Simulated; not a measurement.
The numbers below are computed, except where a source is named.
Ionisation of Ra, [Rn] 7s2, to Ra+, [Rn] 7s1, under several functionals. Dirac Kohn-Sham, spin-unpolarised, spherical densities, finite nucleus; a radial shooting solver on a logarithmic mesh with Libxc functionals.

functional,E(Ra) (hartree),Exc (hartree),IE (eV),-e(HOMO) (eV),<r> HOMO (bohr),IE error (eV)
exchange-only B88,-25035.1563,-437.9256,4.866,2.699,4.874,-0.412
OLYP,-25047.0019,-450.0432,5.083,2.959,4.833,-0.196
exchange-only LDA,-25016.6073,-419.2160,4.809,2.637,4.845,-0.469
Wu-Cohen GGA,-25037.2154,-440.0087,5.444,3.304,4.705,+0.166
exchange-only PBE,-25033.3330,-436.0802,4.886,2.704,4.906,-0.392

NIST Atomic Spectra Database: 5.278 eV (measured). Closest: Wu-Cohen GGA. The Delta-SCF values span 0.63 eV, the total energies 30.39 hartree. The highest occupied level is 7s1/2. Spin polarisation and multiplet splitting are left out, so open shells lie too high by an amount that depends on their filling.

Beside tabulated values, note that spin-unpolarised runs miss the spin-polarisation part of the exchange energy of open shells.

Run times: 10 timed runs behind this took 0.16 to 0.17 s of wall time each (median 0.17 s), on one thread of Arm Neoverse V2. The hosts were shared, so the times are rough.
